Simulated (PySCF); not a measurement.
All values below come from PySCF with B3LYP-D3(BJ)/def2-TZVP. Gas-phase values, no solvent. One relaxed conformer stands for a flexible species; it need not be the lowest. B3LYP has the VWN-RPA correlation part, as in Gaussian. Excitations are Tamm–Dancoff values on a coarser integration grid. The basis has no diffuse functions, so Rydberg states are missing or too high.

Reference species (SMILES): `C(/C=C(\C)[SiH3])#N` (neutral, multiplicity 1).

- brightest of the four lowest singlets (TDA) = 6.13 eV
- HOMO–LUMO gap = 5.89 eV

Changed species: `C(C(=C)C[SiH3])#N`.

### Question
Predict the effect on the brightest of the four lowest singlets (TDA) and HOMO–LUMO gap.

### Answer
the brightest of the four lowest singlets (TDA) goes up by 0.07 eV, to 6.20 eV; the HOMO–LUMO gap increases by 0.07 eV, to 5.96 eV.
